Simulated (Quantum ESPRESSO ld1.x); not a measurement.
Bk III, configuration [Rn] 5f7 6f2 (not the ground configuration).

Calculated with ld1.x of Quantum ESPRESSO 7.5: Dirac Kohn-Sham, exchange-only LDA, spin-unpolarised, spherical densities, point nucleus; open shells fill j = l - 1/2 first.

Energy parts (Ry):
| part | energy |
|---|---|
| total | -64401.93 |
| kinetic | 81670.05 |
| electron-nucleus | -168678.15 |
| Hartree | 23609.22 |
| exchange | -1003.04 |

Orbitals (lengths in bohr, moments of r in powers of bohr; <r^-3> diverges for s and p1/2; r(max) is where P^2 peaks):
orbital	occ.	eigenvalue (Ry)	<r^-3>	r(max)	<r^4>	small-component weight
1s1/2	2	-9697.69	-	0.0074	1.465e-07	1.45e-01
2s1/2	2	-1850.26	-	0.045	0.00001934	3.45e-02
2p1/2	2	-1786.85	-	0.032	0.00001089	3.46e-02
2p3/2	4	-1419.57	42870	0.041	0.00002262	2.86e-02
3s1/2	2	-476.514	-	0.126	0.0006876	1.19e-02
3p1/2	2	-447.767	-	0.116	0.0005778	1.19e-02
3p3/2	4	-361.965	10880	0.136	0.0009822	1.01e-02
3d3/2	4	-317.540	1948	0.104	0.0006126	9.98e-03
3d5/2	6	-300.695	1451	0.109	0.0007104	9.55e-03
4s1/2	2	-126.707	-	0.281	0.01360	4.42e-03
4p1/2	2	-113.585	-	0.276	0.01367	4.31e-03
4p3/2	4	-90.6004	2956	0.311	0.02199	3.62e-03
4d3/2	4	-70.0577	502.9	0.299	0.02233	3.41e-03
4d5/2	6	-65.9182	363.6	0.309	0.02536	3.25e-03
4f5/2	6	-38.8355	92.80	0.259	0.02464	2.91e-03
4f7/2	8	-37.7089	86.21	0.263	0.02618	2.84e-03
5s1/2	2	-30.5701	-	0.577	0.2279	1.50e-03
5p1/2	2	-25.2668	-	0.586	0.2669	1.40e-03
5p3/2	4	-19.4364	746.4	0.660	0.4340	1.15e-03
5d3/2	4	-11.7219	107.9	0.704	0.6833	9.41e-04
5d5/2	6	-10.8511	76.68	0.727	0.7871	8.86e-04
5f5/2	6	-2.50912	10.58	0.881	4.186	4.78e-04
5f7/2	1	-2.38672	9.596	0.895	4.660	4.58e-04
6s1/2	2	-6.12236	-	1.20	5.049	3.82e-04
6p1/2	2	-4.50453	-	1.29	7.674	3.13e-04
6p3/2	4	-3.48673	125.2	1.49	13.65	2.36e-04
6f5/2	2	-0.48942	0.3393	4.40	1251	2.44e-05
6f7/2	0	-0.48548	0.3258	4.43	1297	2.44e-05

The highest occupied level is 6f5/2 at -6.659 eV. Summed over all electrons, <r^2> = 103.3 bohr^2, which gives a Langevin (diamagnetic) susceptibility term of -81.8 x 10^-6 cm^3/mol.

Cost: the calculation behind this took 1.3 s of wall time on one thread (processor not recorded).
